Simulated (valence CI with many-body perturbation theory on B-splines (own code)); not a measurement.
Results of a calculation; reference values are marked as such.
# A CI+MBPT run for No XXII

Level of theory: relativistic CI+MBPT: three valence electrons over a frozen Dirac-Fock core [Xe] 4f14 5d10, a basis of 8 s, 8 p, 9 d, 9 f, 6 g, 3 h, 2 i functions for each j, with the one-electron correlation potential Σ1 (screened to all orders), the two-electron term Σ2, the three-electron term Σ3, Breit, model QED; selected single and double excitations, second order for the rest, scaled by the run's own slope (own B-spline code, finite nucleus).

Command, and the settings that its task file holds:

```sh
python run_cv.py task.json out
```

```
atom No  Z=102  mass_number=259  rms_radius_fm=5.8989
core [Xe] 4f14 5d10
valence 5f1 6s2
avg = 1
basis = L
breit = 1
cap = 40000
capref = 1200
cscale = 1
de = 0.0
dress = 0
eps = 2e-08
extrap = 1
h = 0.27
hh = 1
l2 = 3
lcore = 6
maxit = 60
n2 = 5
natural = 1
nlev = 60
nno = [5, 5, 6, 7, 5, 3, 2]
nroot = 26
nsp = [3, 3, 3, 2, 1, 0, 0]
pt2 = 1
qed = 1
rpa = 1
s1 = 1
s2 = 1
s3 = 1
screen = 1
tol = 2e-05
whole = 1
```

Question: Roughly how long does this run take on one core of Intel(R) Xeon(R) Processor @ 2.30GHz, and how much memory?

Answer: 2.8 min on 1 thread of Intel(R) Xeon(R) Processor @ 2.30GHz, on a shared host, peak memory 0.87 GiB.

Log. The first blocks belong to the next ion, which gives the ionisation energy. Fields: 2J, parity (1 odd), roots, reference size, generating configurations, candidates as configurations/state functions, variational space P, stored matrix elements, Davidson steps; e2 is the range of second-order energies in hartree. The first line gives the box (bohr), its intervals, the orbitals and the steps of their self-consistent field. Window is the range of levels sought, series limit the energy at which the first omitted orbital would enter, core excitation an estimate of the first excitation out of the core, left out the lowest levels not solved, and shifts from estimates the range by which levels moved from their first estimate, all in cm⁻¹.

```
rmax 8.6 intervals 60 orbitals 82 references ['5f 6s2', '5f2 6s', '5f3', '6s2 6p', '5f 6s 6p'] scf 4 t 1.4
2J=0 par=0 roots 2 ref 15 generators 5 cand 333/333 P 311/311 nnz 0 it 0
2J=0 par=0 roots 2 ref 15 generators 8 cand 37/37 P 342/342 nnz 0 it 0
   second order: generators 13 cand 6/6 e2 -0.00000 -0.00000
reference levels 714, estimated 95, window 327910 1/cm; series limit 2041960, core excitation 1236623
2J=5 par=1 roots 7 ref 55 generators 9 cand 5187/13414 P 2515/7862 nnz 1.3e+07 it 5
2J=5 par=1 roots 7 ref 55 generators 19 cand 9276/27131 P 3686/11176 nnz 2.3e+07 it 6
   second order: generators 31 cand 14472/44629 e2 -0.00003 -0.00001
2J=7 par=1 roots 6 ref 51 generators 7 cand 5250/14631 P 2337/7937 nnz 1.3e+07 it 5
2J=7 par=1 roots 6 ref 51 generators 16 cand 9526/31044 P 3439/11311 nnz 2.4e+07 it 5
   second order: generators 23 cand 12382/41296 e2 -0.00003 -0.00001
2J=7 par=0 roots 7 ref 78 generators 7 cand 6269/18718 P 3067/8000 nnz 1e+07 it 4
2J=7 par=0 roots 7 ref 78 generators 21 cand 11379/39349 P 4739/13389 nnz 2.8e+07 it 5
   second order: generators 47 cand 12286/43569 e2 -0.00003 -0.00001
2J=9 par=0 roots 5 ref 69 generators 5 cand 5914/17449 P 2855/7999 nnz 1.2e+07 it 4
2J=9 par=0 roots 5 ref 69 generators 18 cand 9705/33314 P 4042/12040 nnz 2.5e+07 it 5
   second order: generators 37 cand 12337/43145 e2 -0.00003 -0.00001
2J=3 par=0 roots 5 ref 61 generators 5 cand 5469/12989 P 2882/6412 nnz 7.3e+06 it 4
2J=3 par=0 roots 5 ref 61 generators 22 cand 10488/26650 P 4184/9736 nnz 1.5e+07 it 5
   second order: generators 39 cand 13721/35292 e2 -0.00003 -0.00001
2J=5 par=0 roots 7 ref 77 generators 7 cand 6199/17366 P 3255/8000 nnz 1e+07 it 4
2J=5 par=0 roots 7 ref 77 generators 25 cand 11127/35290 P 4876/12864 nnz 2.5e+07 it 5
   second order: generators 49 cand 14468/47094 e2 -0.00003 -0.00001
2J=11 par=0 roots 3 ref 50 generators 2 cand 3082/9708 P 1873/5647 nnz 7.1e+06 it 4
2J=11 par=0 roots 3 ref 50 generators 8 cand 8475/27852 P 2749/8914 nnz 1.7e+07 it 5
   second order: generators 19 cand 10961/34790 e2 -0.00002 -0.00002
2J=1 par=0 roots 4 ref 35 generators 6 cand 3729/6030 P 2606/4084 nnz 2.7e+06 it 4
2J=1 par=0 roots 4 ref 35 generators 22 cand 7411/12070 P 3653/5818 nnz 4.9e+06 it 5
   second order: generators 38 cand 12468/20149 e2 -0.00002 -0.00001
2J=13 par=0 roots 2 ref 33 generators 2 cand 2289/7097 P 1654/4193 nnz 4.2e+06 it 4
...
2J=13 par=1 roots 4 ref 16 generators 9 cand 5515/16459 P 2838/8117 nnz 1.4e+07 it 5
   second order: generators 20 cand 9612/31688 e2 -0.00003 -0.00001
2J=15 par=1 roots 3 ref 9 generators 3 cand 1409/3730 P 1358/4194 nnz 5e+06 it 4
2J=15 par=1 roots 3 ref 9 generators 4 cand 2279/6731 P 1626/4917 nnz 6.8e+06 it 4
   second order: generators 10 cand 5940/18912 e2 -0.00001 -0.00001
2J=17 par=1 roots 1 ref 2 generators 1 cand 1056/2461 P 865/2329 nnz 0 it 4
2J=17 par=1 roots 1 ref 2 generators 1 cand 822/1829 P 1072/2864 nnz 2.5e+06 it 4
   second order: generators 5 cand 5323/15580 e2 -0.00001 -0.00001
left out: unestimated 471078, estimated 356232, shifts from estimates -37 to 8
operators 10.9
```

The Davidson iterations converged.

No measured levels were compared; by estimate terms of the open shell hold to a few per cent of their energy, and close levels can change places; configurations with another count of f electrons can be misplaced by thousands of cm⁻¹. Core correlation moves these levels by up to 12000 cm⁻¹, and in measured spectra 5 to 20 % of such shifts remained as error; rates that hang on mixing are uncertain with them.

| Property | Result |
| --- | --- |
| Valence energy | -54.53643 hartree |
| Ionisation energy | 461.85 eV (NIST: 475 ± 24 eV (theoretical)) |
| Reference configurations for the orbitals | 5f 6s2, 5f2 6s, 5f3, 6s2 6p, 5f 6s 6p |
| Radial orbitals | 82 |
| Box radius | 8.566 bohr |
| Largest variational space | 13389 |
| Lowest levels | (5f5/2 6s^2) J=5/2 0.0, (5f7/2 6s^2) J=7/2 32080, (5f5/2^2 6s) J=7/2 107980, (5f5/2^2 6s) J=9/2 115200, (5f5/2^2 6s) J=3/2 119710, (5f5/2^2 6s) J=5/2 125330, (5f5/2 5f7/2 6s) J=11/2 [a] 139810, (5f5/2 5f7/2 6s) J=9/2 [a] 143460, (5f5/2 5f7/2 6s) J=7/2 [a] 144360, (5f5/2 5f7/2 6s) J=9/2 [b] 151720, (5f5/2 5f7/2 6s) J=5/2 [a] 153570, (5f5/2^2 6s) J=1/2 154530, (5f5/2 5f7/2 6s) J=7/2 [b] 155080, (5f5/2 5f7/2 6s) J=13/2 157730 cm⁻¹ |

Levels are named by their leading jj configuration (3d3/2^4 stands for four electrons in 3d with j = 3/2), which in mixed levels can hold well under half, so a name can repeat and another be missing. Letters in brackets count levels of one name in rising energy.
